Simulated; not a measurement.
The numbers below are computed, except where a source is named.
Species: the hassium ion Hs9+. Configuration: [Rn] 5f13 (the NIST ground configuration).

Code: a radial shooting solver on a logarithmic mesh with Libxc functionals. Model: scalar-relativistic Kohn-Sham, SCAN, spin-polarised, spherical densities, finite nucleus; open shells are filled with parallel spins first (spin-orbit coupling, left out, can overturn this in heavy ions); meta-GGA in the generalised Kohn-Sham scheme; Fermi nuclear charge, rms radius 5.97 fm (estimated from 0.836 A^(1/3) + 0.57 fm).

Energy parts (eV):
| part | energy |
|---|---|
| total | -1156802.51 |
| kinetic | 1486020.00 |
| electron-nucleus | -3029370.68 |
| Hartree | 403759.94 |
| exchange-correlation | -17211.77 |

Orbitals (lengths in bohr, moments of r in powers of bohr; r(max) is where P^2 peaks):
| orbital | occ. | eigenvalue (eV) | r(max) | <1/r> | <r^2> | <r^4> |
|---|---|---|---|---|---|---|
| 1s up | 1 | -174428.5 | 0.005801 | 170.6 | 0.0001598 | 7.846e-08 |
| 1s down | 1 | -174428.5 | 0.005801 | 170.6 | 0.0001598 | 7.846e-08 |
| 2s up | 1 | -35030.55 | 0.03680 | 40.34 | 0.002332 | 9.783e-06 |
| 2s down | 1 | -35030.53 | 0.03680 | 40.34 | 0.002332 | 9.783e-06 |
| 2p up | 3 | -27015.86 | 0.03346 | 29.85 | 0.002340 | 0.00001108 |
| 2p down | 3 | -27015.85 | 0.03346 | 29.85 | 0.002340 | 0.00001108 |
| 3s up | 1 | -9404.390 | 0.1059 | 14.51 | 0.01509 | 0.0003459 |
| 3s down | 1 | -9404.210 | 0.1059 | 14.51 | 0.01509 | 0.0003459 |
| 3p up | 3 | -7248.406 | 0.1132 | 11.66 | 0.01763 | 0.0004872 |
| 3p down | 3 | -7248.184 | 0.1132 | 11.66 | 0.01763 | 0.0004872 |
| 3d up | 5 | -5831.130 | 0.09364 | 10.55 | 0.01499 | 0.0003900 |
| 3d down | 5 | -5830.914 | 0.09364 | 10.55 | 0.01499 | 0.0003899 |
| 4s up | 1 | -2730.768 | 0.2348 | 6.347 | 0.06764 | 0.006513 |
| 4s down | 1 | -2730.608 | 0.2348 | 6.347 | 0.06765 | 0.006513 |
| 4p up | 3 | -2030.664 | 0.2594 | 5.276 | 0.08376 | 0.01014 |
| 4p down | 3 | -2030.533 | 0.2594 | 5.276 | 0.08376 | 0.01014 |
| 4d up | 5 | -1488.276 | 0.2621 | 4.731 | 0.09045 | 0.01239 |
| 4d down | 5 | -1488.112 | 0.2621 | 4.731 | 0.09044 | 0.01238 |
| 4f up | 7 | -970.7225 | 0.2221 | 4.376 | 0.08287 | 0.01163 |
| 4f down | 7 | -970.4540 | 0.2221 | 4.376 | 0.08286 | 0.01163 |
| 5s up | 1 | -777.3417 | 0.4708 | 2.978 | 0.2660 | 0.09797 |
| 5s down | 1 | -776.3728 | 0.4706 | 2.981 | 0.2657 | 0.09774 |
| 5p up | 3 | -547.8796 | 0.5348 | 2.480 | 0.3496 | 0.1716 |
| 5p down | 3 | -546.6277 | 0.5345 | 2.482 | 0.3493 | 0.1715 |
| 5d up | 5 | -353.0862 | 0.5887 | 2.118 | 0.4520 | 0.2992 |
| 5d down | 5 | -351.8278 | 0.5884 | 2.119 | 0.4523 | 0.2999 |
| 5f up | 7 | -173.1711 | 0.6622 | 1.676 | 0.6922 | 0.7897 |
| 5f down | 6 | -172.1679 | 0.6625 | 1.674 | 0.6950 | 0.7977 |
| 6s up | 1 | -230.2548 | 0.9463 | 1.351 | 1.116 | 1.721 |
| 6s down | 1 | -229.8355 | 0.9468 | 1.347 | 1.119 | 1.729 |
| 6p up | 3 | -168.4665 | 1.127 | 1.080 | 1.613 | 3.594 |
| 6p down | 3 | -168.2763 | 1.128 | 1.080 | 1.614 | 3.600 |

The highest occupied level is 6p down at -168.28 eV. Spin moment in Bohr magnetons: 1.

Timing: the run behind this took 0.3 s of wall time on one thread (processor not recorded).
